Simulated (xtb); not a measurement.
C4H7FO, SMILES CCO/C=C\F. All values are semi-empirical tight-binding results from xtb (GFN2-xTB unless named), good for trends rather than for accurate numbers. Geometry optimised at GFN2-xTB. The structure was generated by enumeration; whether it is a known compound was not checked. The values are those of a single conformer.

Optimised geometry:

Bonded distances (Å): C1–C2 1.519, C1–H7 1.086, C1–H8 1.087, C1–H9 1.087, C2–O3 1.423, C2–H10 1.097, C2–H11 1.096, O3–C4 1.343, C4–C5 1.327, C4–H12 1.081, C5–F6 1.356, C5–H13 1.077. Angles (°): C2–C1–H7 109.8, C2–C1–H8 110.0, C2–C1–H9 110.0, H7–C1–H8 109.2, H7–C1–H9 109.2, H8–C1–H9 108.6, C1–C2–O3 107.7, C1–C2–H10 110.5, C1–C2–H11 110.5, O3–C2–H10 109.8, O3–C2–H11 109.8, H10–C2–H11 108.5, C2–O3–C4 118.4, O3–C4–C5 131.8, O3–C4–H12 110.7, C5–C4–H12 117.5, C4–C5–F6 125.3, C4–C5–H13 122.9, F6–C5–H13 111.8.

Computed properties:
The point group as xtb finds it is Cs, the orbital gap is 4.94 eV and the dipole moment comes out as 0.99 D. The zero-point energy is 64.6 kcal/mol. The G − E(el) at 298.15 K (modified RRHO) comes out as 45.1 kcal/mol. The static polarisability (D4 model) comes out as 56.3 bohr³ and the solvation energy, GFN2-xTB/ALPB(water) is -2.4 kcal/mol. The solvation energy, GFN2-xTB/ALPB(octanol) comes out as -4.1 kcal/mol.

Computed IR lines (harmonic; lines under 4 % of the strongest left out, lines within 3 cm⁻¹ merged):
ν (cm⁻¹): 126 (w), 776 (m), 886 (w), 990 (s), 1070 (m), 1119 (s), 1132 (s), 1138 (w), 1258 (s), 1299 (s), 1402 (w), 1738 (vs), 2911 (m), 2932 (m), 3050 (m), 3056 (m), 3077 (w), 3116 (w) (against the strongest line: vs over 80 %, s over 45 %, m over 15 %, w over 4 %, vw less)

Give the atomic charges and the Wiberg bond orders between heavy atoms. (The exact figures need the calculation; the answer reports its results.)

charges (e) C1 -0.12, C2 0.08, O3 -0.25, C4 0.08, C5 0.07, F6 -0.23, H7 0.05, H8 0.06, H9 0.06, H10 0.04, H11 0.04, H12 0.06, H13 0.05. Bond orders C1–C2 1.02, C2–O3 0.95, O3–C4 1.11, C4–C5 1.78, C5–F6 0.95.
